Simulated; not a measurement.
All-electron atom: Mg2+ in [He] 2p6 3s2 (not the ground configuration). All-electron calculation, Dirac Kohn-Sham, PBE, spin-unpolarised, spherical densities, point nucleus. Program: a radial shooting solver on a logarithmic mesh with Libxc functionals.

Radial electron density D(r) = 4 pi r^2 rho(r):

| r (bohr) | D(r) (e/bohr) |
|---|---|
| 0.009666 | 0.9851 |
| 0.0109 | 1.215 |
| 0.01229 | 1.492 |
| 0.01385 | 1.825 |
| 0.01562 | 2.223 |
| 0.01761 | 2.692 |
| 0.01986 | 3.240 |
| 0.02239 | 3.874 |
| 0.02525 | 4.596 |
| 0.02824 | 5.351 |
| 0.03184 | 6.240 |
| 0.0359 | 7.199 |
| 0.04047 | 8.207 |
| 0.04563 | 9.232 |
| 0.05145 | 10.23 |
| 0.05801 | 11.16 |
| 0.06541 | 11.94 |
| 0.07375 | 12.53 |
| 0.08315 | 12.87 |
| 0.09375 | 12.91 |
| 0.1057 | 12.64 |
| 0.1192 | 12.08 |
| 0.1344 | 11.29 |
| 0.1515 | 10.36 |
| 0.1708 | 9.439 |
| 0.1926 | 8.647 |
| 0.2172 | 8.104 |
| 0.2448 | 7.882 |
| 0.2761 | 7.983 |
| 0.3113 | 8.334 |
| 0.3509 | 8.794 |
| 0.3957 | 9.189 |
| 0.4461 | 9.343 |
| 0.503 | 9.127 |
| 0.5672 | 8.487 |
| 0.6395 | 7.461 |
| 0.721 | 6.172 |
| 0.8129 | 4.798 |
| 0.9166 | 3.529 |
| 1.033 | 2.517 |
| 1.165 | 1.834 |
| 1.303 | 1.483 |
| 1.469 | 1.333 |
| 1.657 | 1.297 |
| 1.868 | 1.256 |
| 2.106 | 1.134 |
| 2.375 | 0.9230 |
| 2.677 | 0.6646 |
| 3.019 | 0.4196 |
| 3.404 | 0.2304 |
| 3.838 | 0.1086 |
| 4.327 | 0.04317 |
| 4.879 | 0.01415 |
| 5.501 | 0.003741 |
| 6.202 | 0.0007813 |
| 6.993 | 0.0001258 |

D(r) has 2 maxima, at r = 0.0894, 0.443 bohr, and minima at 0.251 bohr, inside which lie 2.30 electrons.

The calculation behind this took 0.06 s of wall time on one thread (processor not recorded).
